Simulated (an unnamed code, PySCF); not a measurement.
CaCl2, charge +1, doublet, geometry from GFN2-xTB (such geometries of metal compounds can be far from the true shape) (a state made from the parent by changing its charge; the spin is typed, not shown lowest). Base run: CASSCF(5,4)/cc-pVDZ (PySCF).

The PySCF input:
```python
from pyscf import gto, scf, mcscf
import numpy

mol = gto.M(
    atom='''
Ca    0.721741   -0.855019    0.543995
Cl    0.570222    0.732064   -1.279703
Cl   -1.419329    0.273841    0.639709
''',
    basis='cc-pvdz',
    charge=1,
    spin=1,
    verbose=4,
)

mf = scf.ROHF(mol)
mf.kernel()
mc = mcscf.CASSCF(mf, 4, 5)
mc.fix_spin_(ss=0.75)
mc.kernel()
occ = numpy.linalg.eigvalsh(mc.fcisolver.make_rdm1(mc.ci, mc.ncas, mc.nelecas))[::-1]
ss = mc.fcisolver.spin_square(mc.ci, mc.ncas, mc.nelecas)[0]
print('natural occupations', occ.round(4), ' <S^2>', round(ss, 4))
```

Programs used: unnamed code, PySCF; a row that names a program was run with it.

Variants of this job, named by their change:

```
change                                                ΔE vs base (mEh)       natural occupations  <S^2> of the state        outcome
----------------------------------------------------  ----------------  ------------------------  ------------------  -------------
base                                                             0.000       2.00 1.98 1.00 0.02                0.75      converged
active space = 7 electrons, 7 orbitals                               …                         …                0.75      converged
correction = SC-NEVPT2                                          -367.9       2.00 1.98 1.00 0.02                0.75      converged
solver = newton                                                  0.000       2.00 1.98 1.00 0.02                0.75      converged
active space = 3 electrons, 5 orbitals                          14.083  2.00 1.00 0.00 0.00 0.00                0.75      converged
fix_spin_ = off                                                  0.000       2.00 1.98 1.00 0.02                0.75      converged
orbitals = fixed (CASCI)                                        14.078       2.00 2.00 1.00 0.00                0.75      converged
orbitals = fixed (CASCI); correction = SC-NEVPT2                     …       2.00 2.00 1.00 0.00                0.75      converged
code = unnamed; correction = SC-NEVPT2, all electrons            -368.0                         -                   -      converged
active space = 7 electrons, 8 orbitals                               -                         -                   -  not converged
active space = 7 electrons, 9 orbitals                               …                         …                0.75      converged
```

### Question
Some entries are withheld; supply them.

### Answer

- active space = 7 electrons, 7 orbitals, ΔE vs base (mEh): -32.544
- active space = 7 electrons, 7 orbitals, natural occupations: 1.99 1.99 1.98 1.00 0.01 0.01 0.01
- orbitals = fixed (CASCI); correction = SC-NEVPT2, ΔE vs base (mEh): -370.3
- active space = 7 electrons, 9 orbitals, ΔE vs base (mEh): -73.158
- active space = 7 electrons, 9 orbitals, natural occupations: 1.98 1.98 1.97 1.00 0.02 0.02 0.01 0.01 0.01

Active orbitals are taken around the Fermi level unless the row says otherwise; CASSCF can end in different local minima, and two programs can end on different orbitals. State-averaged rows give the lowest state.

Open shells are given as the SCF converged; they aren't shown to be the lowest states, and a large step between rows can be another state.
